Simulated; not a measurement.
`C[SiH2][GaH2]` + `PS` → `S[PH][GaH2]` + `C[SiH3]` at 600 K and 1 bar (cleavage of the Ga–Si bond).

Isolated molecules relaxed with PBE0-D4/def2-TZVP; ΔE leaves out vibrations. CBS: MP2 limit from def2 TZ/QZ plus the TZ coupled-cluster correction, frozen cores. This one scheme is used for every species. For Ga outer-core shells are correlated without core-valence functions, which leaves a few kJ/mol of doubt a bond. Scalar relativity is left out up to krypton. One conformer a species, not always the lowest. Close contacts that the SMILES don't draw, and that count in the energies: Ga···S 2.53 Å in `S[PH][GaH2]`.

```csv
species,CCSD(T)/CBS energy (Eh),H − E (kJ/mol),S (J/(mol·K))
`C[SiH2][GaH2]`,-2255.26778,234.0,434.2
`PS`,-740.51379,103.4,311.3
`S[PH][GaH2]`,-2665.06354,137.5,393.2
`C[SiH3]`,-330.73916,199.7,315.0
```

H − E and S are ideal-gas, rigid-rotor, harmonic terms from PBE0-D4/def2-TZVP, for one conformer and one mirror image of each species. 1 Eh = 2625.50 kJ/mol, R = 8.31446 J/(mol·K).

Q: By hand: ΔE, ΔH, ΔS and ΔG.

A: ΔE = (-2665.06354) + (-330.73916) − (-2255.26778) − (-740.51379) = -0.02113 Eh = -55.5 kJ/mol. Δ(H − E) = 137.5 + 199.7 − 234.0 − 103.4 = -0.2, so ΔH = -55.7 kJ/mol. ΔS = 393.2 + 315.0 − 434.2 − 311.3 = -37.3 J/(mol·K). ΔG = -55.7 − 600 × (-37.3)/1000 = -33.3 kJ/mol.

Q: By hand: the equilibrium constant, and the temperature at which ΔG would vanish if ΔH and ΔS stayed fixed.

A: log₁₀ K = −ΔG/(RT ln 10) = 2.9. ΔG = 0 at ΔH/ΔS = 1493 K.

TΔS isn't small against ΔH here. A doubt of 5 kJ/mol in ΔE shifts log₁₀ K by 0.4 here. Other conformers and mirror images would add mixing entropy, several J/(mol·K) or more a flexible species. Modes under 60 cm⁻¹, often nearly free rotors, make the harmonic entropy too high. These are equilibria of isolated gas molecules and say nothing of rates. Largest T1 diagnostic: 0.014 (customary marks: 0.02 for closed shells, 0.045 for open ones).

Wall times of runs on species here (5 to 10 atoms): PBE0-D4/def2-TZVP relaxation (4 runs), 2.9 s to 2.5 min each; PBE0-D4/def2-TZVP vibrational analysis (4 runs), 18 s to 3 min each. They ran on 2 to 4 threads of various AMD EPYC and Arm Neoverse processors. The hosts were shared, and the program was a development build.
